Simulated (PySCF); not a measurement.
**Electric field gradients of `C([P-](->[W@OH23](<-[C-]#[O+])(<-[C-]#[O+])(<-[C-]#[O+])(<-[C-]#[O+])<-[C-]#[O+])C(F)(F)F)(F)(F)F`, [C7F6O5PW]-**

Mapped SMILES: `[O+:1]#[C-:2]->[W@OH15:3](<-[C-:4]#[O+:5])(<-[C-:6]#[O+:7])(<-[C-:8]#[O+:9])(<-[C-:10]#[O+:11])<-[P-:12]([C:13]([F:14])([F:15])[F:16])[C:17]([F:18])([F:19])[F:20]`.

[PySCF integrals, density fitting: field gradients with picture change; PBE/pcSseg-1 (x2c-TZVPall-2c with s functions decontracted on W), spin–orbit X2C-1e with SNSO screening, IEF-PCM dichloromethane, Gaussian nuclear model, GFN2-xTB geometry] The geometry comes from tight binding; its bonds to heavy atoms can be off by up to a tenth of an ångström.

Quadrupole moments (barn): 17O -0.02558.

Q: Give Vzz, the asymmetry η and eQq/h.

A: 
| nucleus | atoms | Vzz (au) | η | eQq/h (MHz) |
| --- | --- | --- | --- | --- |
| 17O | O1 | 0.175 | 0.83 | -1.05 |
| 17O | O5 | 0.047 | 0.43 | -0.28 |
| 17O | O7/O9 | 0.150 | 0.94 | -0.90 |
| 17O | O11 | 0.135 | 0.97 | -0.81 |

Q: What do the heavy atoms' gradients become without picture change?

A: 
```tsv
atoms	with picture change	without
W3	1.436	1.670
```

Vzz in au. Without picture change the untransformed operator acts on decoupled orbitals, whose amplitude near the nucleus is too large.

The PySCF run behind this (20 atoms in its input) took 10 min of wall time on 2 threads of Arm Neoverse V1, with a peak memory of 4 GiB. The host was shared, so the time is rough.
